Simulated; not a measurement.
A geometry optimisation was started from the structure below. Li3O2, start arrangement: trigonal bipyramid, atoms in the order Li-Li-Li-O-O.

```xyz
5

Li     1.2960     0.0000     0.0000
Li    -0.6480     1.1224     0.0000
Li    -0.6480    -1.1224     0.0000
O      0.0000     0.0000     1.8407
O      0.0000     0.0000    -1.8407
```
Charge 0, spin multiplicity 2.

Problem. Describe the outcome of relaxing it with B3LYP (VWN5)-D3(BJ)/def2-TZVP, unrestricted as run.

Solution. After 8 energy evaluations the energy has fallen by 94.1 kcal/mol and the network of the start is kept, and the end is three-dimensional, 6 bonds (3 Li with 2 neighbours, 2 O with 3 neighbours). The end point (D3h): minimum.

Final geometry:
Bonds (Å): Li1–O4 1.782, Li1–O5 1.782, Li2–O4 1.782, Li2–O5 1.782, Li3–O4 1.782, Li3–O5 1.782; angles (°): O4–Li1–O5 79.6, O4–Li2–O5 79.6, O4–Li3–O5 79.6, Li1–O4–Li2 83.4, Li1–O4–Li3 83.4, Li2–O4–Li3 83.4, Li1–O5–Li2 83.4, Li1–O5–Li3 83.4, Li2–O5–Li3 83.4.

At the end point <S²> = 0.76. The multiplicity was held at 2; other spin states were not compared, and one may lie lower. Bonds are judged by distance (1.2 times the sum of covalent radii, 1.32 for bridging hydrogen, 1.5 where pieces are held stiffly; atoms across a flat four-ring of two O, N, S or halogen bridges, and doubly bridged s-block atoms, are not joined).
